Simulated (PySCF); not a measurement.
C3H6FNSi.
SMILES with atom numbers: `[H]/[N:4]=[CH:3]\[C:2](=[CH2:1])[SiH2:5][F:6]` (hydrogens: H7, H8 on C1; H9 on C3; H10 on N4; H11, H12 on Si5)

Cartesian coordinates in Å at the PBE0-D3(BJ)/def2-SVP level; atoms count from 1:
```
atom  x, y, z in Å
C1    -0.004    1.650   -1.100
C2    -0.319    0.570   -0.363
C3    -1.715    0.082   -0.340
N4    -2.223   -0.799    0.420
Si5    1.037   -0.343    0.548
F6     0.521   -0.682    2.060
H7     1.010    2.061   -1.131
H8    -0.760    2.171   -1.700
H9    -2.385    0.562   -1.077
H10   -1.533   -1.161    1.089
H11    2.245    0.521    0.629
H12    1.348   -1.650   -0.095
```

The calculation used PySCF, PBE0-D3(BJ)/def2-SVP geometry optimisation, gas phase.

Masses are those of the commonest isotopes; rigid-rotor values at the optimised geometry. The values belong to one conformer with, in the numbering `[H]/[N:4]=[CH:3]\[C:2](=[CH2:1])[SiH2:5][F:6]`, C1–C2–C3–N4 -170°, C1–C2–Si5–F6 136°.

(1) What are A, B and C (cm⁻¹)?

(2) Classify the top.

(3) Is it planar, by Δ = Ic − Ia − Ib?

(4) Give the other two planar moments, Paa and Pbb, and the rms extents of the mass along the axes.

(5) Predict some low-J microwave lines.

## Answers

(1) Ia = 142.19, Ib = 199.45, Ic = 316.88 u·Å²; 505379 MHz·u·Å²/I gives 3554, 2534 and 1595 MHz, that is A = 0.11856, B = 0.08452, C = 0.05320 cm⁻¹.

(2) An asymmetric top; Ray's κ = -0.042.

(3) Not planar: Δ = Ic − Ia − Ib = -24.76 u·Å². For a rigid frame Δ = −2 Σ m c², so Σ m c² = 12.38 u·Å² lies off the ab plane: 3.58 from hydrogen and 8.80 from heavier atoms. The atom farthest from that plane is 1.78 Å away.

(4) Paa = Σ m a² = (Ib + Ic − Ia)/2 = 187.07 and Pbb = Σ m b² = (Ia + Ic − Ib)/2 = 129.81 u·Å². With the mass M = 103.03 u, the rms extents √(P/M) along a, b and c are 1.35, 1.12, 0.35 Å.

(5) The dipole components are |μa| = 0.12 D, |μb| = 3.40 D, |μc| = 0.38 D. The squared components, which scale the intensities, stand as 0.00 : 1.00 : 0.01 (a : b : c). Some of the stronger lines:

```tsv
type	branch	J(Ka,Kc)	MHz	lower level (cm⁻¹)
b	Q	3(1,2) ← 3(0,3)	5679	0.769
b	Q	3(3,0) ← 3(2,1)	6078	1.083
b	Q	5(2,3) ← 5(1,4)	7497	2.210
b	Q	5(4,1) ← 5(3,2)	8160	2.639
b	R	2(1,2) ← 1(0,1)	8339	0.138
b	Q	4(4,0) ← 4(3,1)	9223	1.877
b	R	4(2,2) ← 3(3,1)	12525	1.281
b	Q	5(5,1) ← 5(4,2)	12588	2.903
b	R	2(2,0) ← 1(1,1)	13612	0.172
b	R	5(3,2) ← 4(4,1)	13658	2.184
b	R	5(0,5) ← 4(1,4)	17278	1.244
b	R	5(2,3) ← 4(3,2)	18252	1.851
b	R	5(1,4) ← 4(2,3)	19342	1.565
b	R	3(3,1) ← 2(2,0)	19642	0.626
b	R	3(2,1) ← 2(1,2)	19987	0.416
b	R	3(3,0) ← 2(2,1)	20186	0.612
b	R	4(3,2) ← 3(2,1)	23040	1.083
b	R	4(4,0) ← 3(3,1)	27095	1.281
b	R	4(2,2) ← 3(1,3)	27704	0.775
b	R	5(4,2) ← 4(3,1)	30740	1.877
b	R	5(3,2) ← 4(2,3)	32215	1.565
b	R	5(5,1) ← 4(4,0)	34105	2.185
```

No frequency check. Zero-point vibration and centrifugal distortion are left out. Quadrupole hyperfine structure (14N) is left out.

Time and hardware: the PBE0-D3(BJ)/def2-SVP geometry optimisation behind this (12 atoms in its input) took 78 s of wall time on one thread of Arm Neoverse V1, with a peak memory of 0.48 GiB. The host was shared, so the time is rough.
